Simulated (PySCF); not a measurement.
# From computed data to an observable: dipole moment from atomic charges

Al(H)(F)2(OH2) (AlF2H3O), SMILES O.[AlH]([F])[F] (of its parts, which are bonded in the computed structure), neutral, multiplicity 1. Atoms are numbered in the order given.

```xyz
7

Al    -0.4603    -0.3613     0.0000
H     -2.0092    -0.5971     0.0000
F      0.4106    -0.6060     1.4199
F      0.4106    -0.6060    -1.4199
O     -0.0517     1.5886     0.0000
H      0.5077     1.7464     0.7808
H      0.5077     1.7464    -0.7808
```

Geometry: B3LYP-D3(BJ)/def2-SVP.

Charges (e) from PBE/def2-TZVPD in PySCF:

```csv
atom,IAO,ESP fit
Al1,1.203,1.063
H2,-0.240,-0.283
F3,-0.586,-0.485
F4,-0.586,-0.485
O5,-0.594,-0.644
H6,0.402,0.417
H7,0.402,0.417
```

The dipole moment of the full density is 3.93 D.

Problem. What dipole moment does each set of point charges give, and which comes closer to that of the density?

Solution. 
μ = Σ q r, and 1 e Å = 4.8032 D.
IAO: Σ q r = (-0.114, 0.879, 0.000) e Å, |μ| = 4.26 D.
ESP fit: Σ q r = (0.138, 0.806, 0.000) e Å, |μ| = 3.93 D.
ESP fit comes closer in size. Point charges leave out the atoms' own dipoles (lone pairs, polarised bonds); fits to the potential absorb them, partitions of the density don't.
